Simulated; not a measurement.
An input meant for CdCl3⁻ (charge -1, singlet).

```yaml
crystal:
  periodic: [false, false, false]
  atoms:
    - {symbol: Cd, position_ang: [0.000249, -0.000261, 0.000658]}
    - {symbol: Cl, position_ang: [0.068500, 2.419634, 0.061377]}
    - {symbol: Cl, position_ang: [-2.126928, -1.153288, 0.096735]}
    - {symbol: Cl, position_ang: [2.058188, -1.266095, -0.158770]}
basis:
  gaussian: {orbitals: def2-SVP}
total_charge: 2
magnetization: {spin_polarized: true, initial_magnetization: 1}
hamiltonian: {xc: {name: r2SCAN50}, dispersion: d4}
scf: {omitted_lower_state_checks: [starts]}
output: {forces: true}
```

```sh
$ dft run in.yaml --threads 4 --pin off --events-out ev --progress --plain --max-ram 3916MiB
```

Shortened log:

```
Functional definition: r2SCAN50
802 factors; integrals over basis functions are off by at most 4.9e-4 eV
mean field evaluation 1: about -42084.0827 eV, gradient 2.3e1 eV
mean field evaluation 2: about -42084.7383 eV, gradient 2.4e1 eV
mean field evaluation 4: about -42087.4576 eV, gradient 1.0e1 eV
mean field evaluation 8: about -42088.6284 eV, gradient 3.3e0 eV
mean field evaluation 16: about -42092.2966 eV, gradient 4.2e-3 eV
mean field evaluation 32: about -42092.2968 eV, gradient 1.2e-2 eV
mean field -42092.29691426 eV, -1546.8633804153 hartree, gradient 2.4e-9 eV, S^2 1.764459; 1 other end points of the search recorded, 0 dependent functions left out
reference -42092.29692210 eV, -1546.8633807034 hartree; 35, 34 occupied and 50, 51 virtual orbitals, 802 factors
Total energy: -42092.33721432 eV, -1546.8648614155 hartree
Atom 0 at     0.000249    -0.000261     0.000658 Å, force     0.004599     0.004592     0.000358 eV/Å
Atom 1 at     0.068500     2.419634     0.061377 Å, force     0.028782     0.977709     0.024657 eV/Å
Atom 2 at    -2.126928    -1.153288     0.096735 Å, force    -0.867486    -0.470436     0.039373 eV/Å
Atom 3 at     2.058188    -1.266095    -0.158770 Å, force     0.834106    -0.511865    -0.064388 eV/Å
Dipole moment:    -0.001074    -0.000819     0.000194 e Å
Checks for a lower state left out: starts
```

Task: What is wrong with this run?

Result: The charge is far from what the species holds (2 typed, -1 meant). The calculation finished and met its thresholds. The result belongs to that input, not to the species as meant. The charge 2 doublet is spin-contaminated (final ⟨S²⟩ up to 1.76, 0.75 for a pure state).

Cost: the calculation behind this (4 atoms in its input) took 69 s of wall time on 4 threads of Arm Neoverse V1. The host was shared with other jobs. The program was a development build.
